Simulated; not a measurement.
The first iterations of a band of BClFHO + H2 (7 atoms, charge 0, multiplicity 1).

Theory: RKS PBE-D4/def2-SVP.

```yaml
movable_images: 7
climbing_image: yes
spring: 5.0 eV/Å²
optimiser: quadratic models (default)
start_path: through a guess of the saddle point
force_threshold: 0.05 eV/Å
iteration_limit: 60
end_points: relaxed
```

Image 0:

```xyz
7
Properties=species:S:1:pos:R:3
B -0.018 -0.468 0.098
O 0.000 -0.706 1.431
H -0.881 -0.581 1.831
Cl 1.468 -0.634 -0.833
F -1.145 -0.115 -0.534
H 0.281 2.582 0.725
H 0.430 2.140 1.336
```

Image 8:

```xyz
7
Properties=species:S:1:pos:R:3
B 0.184 0.648 -0.023
O -0.097 0.377 1.653
H 0.262 -0.540 1.736
Cl 1.146 -0.885 -0.426
F -1.095 0.646 -0.511
H 0.810 1.687 -0.078
H -1.075 0.285 1.704
```

| iteration | highest image above the first end (eV) | largest band force component (eV/Å) |
| --- | --- | --- |
| 1 | 12.430 | 46.030 |
| 2 | 1.988 | 4.501 |
| 3 | 1.747 | 4.573 |
| 4 | 1.767 | 1.223 |

Q: Does the band converge within its limit, and where does its top end?

A: The run converged. It ended after 14 iterations with the highest image 1.650 eV above the first end. A vibrational analysis at the climbing image gives one clearly imaginary mode, 1214i cm⁻¹: a first-order saddle point. The orbitals stay closed-shell, which can raise the energy where a bond breaks towards radicals; this wasn't checked here.

Run time: 3 min on 1 thread of Arm Neoverse V1 (shared host), peak memory 0.15 GiB.
